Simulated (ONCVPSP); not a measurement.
## Pseudopotential generation for Fr (Z = 87): ONCV, LDA (Perdew-Zunger), non-relativistic.

| Quantity | Value |
| --- | --- |
| Element | Fr (Z = 87) |
| Generator | ONCVPSP 4.0.1 |
| Type | optimised norm-conserving Vanderbilt (ONCV) |
| Functional | LDA (Perdew-Zunger) |
| Relativity | non-relativistic |
| Frozen core | [Xe] 4f14 5d10 6s2 |
| Valence charge | 7 |
| Reference configuration | 6p6 7s1 |
| Partial waves | 7s: rc 4.00 bohr, ncon 5, nbas 9, qcut 1.9 1/bohr, 2 projectors, debl 3.1 Ha; 6p: rc 2.35 bohr, ncon 5, nbas 10, qcut 3.1 1/bohr, 2 projectors, debl 0.6 Ha; d scattering state at 0.06 Ha: rc 4.00 bohr, ncon 4, nbas 7, qcut 2.3 1/bohr, 2 projectors, debl 1.9 Ha |
| Local potential | polynomial inside 2.15 bohr (lpopt 5, dvloc0 6 Ha) |
| Core correction | polynomial model core, fcfact 0.7 |

Question: Does the generator finish with these settings?

Answer: No. ONCVPSP 4.0.1 stopped with "optimize: ERROR ps0norm > uunorm, code will stop": the continuity conditions at rc already need more norm inside rc than the all-electron wave has, so norm conservation cannot be met. It happened in the s channel.

Timing: the ONCVPSP run behind this lasted 0.77 s of wall time on one thread (processor not recorded).
